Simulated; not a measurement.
Reactions of `C[O][Ga]([OH])[SH]`.

Gas-phase electronic energies from the program, PBE0-D4/def2-TZVP geometries. CBS: MP2 limit from def2 TZ/QZ plus the TZ coupled-cluster correction, frozen cores. This one scheme is used for every species. def2 core potentials past Kr. For Br, Ga, Ge, K, Mg, Sn, W outer-core shells are correlated without core-valence functions, which leaves a few kJ/mol of doubt a bond. Scalar relativity is left out up to krypton. Each species was taken in one conformer, which may not be the lowest.

| reaction | HF/CBS(def2) (kJ/mol) | CCSD(T)/CBS(def2) (kJ/mol) |
| --- | --- | --- |
| `C[O][Ga]([OH])[SH]` + `C[S][GeH3]` → `C[S][GeH2][CH3]` + `[OH][Ga]([OH])[SH]` | -79 | -98 |
| `C[O][Ga]([OH])[SH]` + `OB(F)Br` → `[OH][Ga]([OH])[SH]` + `COB(F)Br` | -7 | -9 |
| `C[O][Ga]([OH])[SH]` + `C[O][W](=[O])([OH])([Cl])[Cl]` → `C[O][Ga]([SH])[O]C` + `[O]=[W]([OH])([OH])([Cl])[Cl]` | 22 | 28 |
| `C[O][Ga]([OH])[SH]` + HBr → `C[O][Ga]([SH])[Br]` + H₂O | -79 | -77 |
| `C[O][Ga]([OH])[SH]` + `[OH][K]` → `C[O][K]` + `[OH][Ga]([OH])[SH]` | -12 | -4 |
| `C[O][Ga]([OH])[SH]` + `[SiH3][O][Sn][Cl]` → `C[O][Ga]([SH])[O][SiH3]` + `[OH][Sn][Cl]` | 11 | 13 |
| `C[O][Ga]([OH])[SH]` + H₂S → `[OH][Ga]([SH])[SH]` + CH₃OH | -31 | -34 |
| `C[O][Ga]([OH])[SH]` + `[Br][Ge][Br]` → `C[O][Ga]([OH])[Br]` + `[SH][Ge][Br]` | -7 | -5 |
| `C[O][Ga]([OH])[SH]` + `C[CH](C)[Sn][OH]` → `C[CH](C)[Ga]([OH])[SH]` + `C[O][Sn][OH]` | -37 | -51 |
| `C[O][Ga]([OH])[SH]` + `[MgH][Cl]` → `C[O][Ga]([OH])[Cl]` + `[MgH][SH]` | 43 | 47 |

Largest T1 diagnostic: 0.021, for `C[O][W](=[O])([OH])([Cl])[Cl]`.

Wall times of runs on species here (2 to 15 atoms): PBE0-D4/def2-TZVP relaxation (29 runs), 0.6 s to 2.3 min each on 2 to 8 threads, plus one NVIDIA H100 GPU for 9 of the runs; PBE0-D4/def2-TZVP vibrational analysis (21 runs), 0.8 s to 9.2 min each on 2 to 8 threads, plus one NVIDIA H100 GPU for 2 of the runs. They ran on various AMD EPYC and Arm Neoverse processors (where recorded). Some hosts and some GPUs were shared with other jobs. The program was a development build.
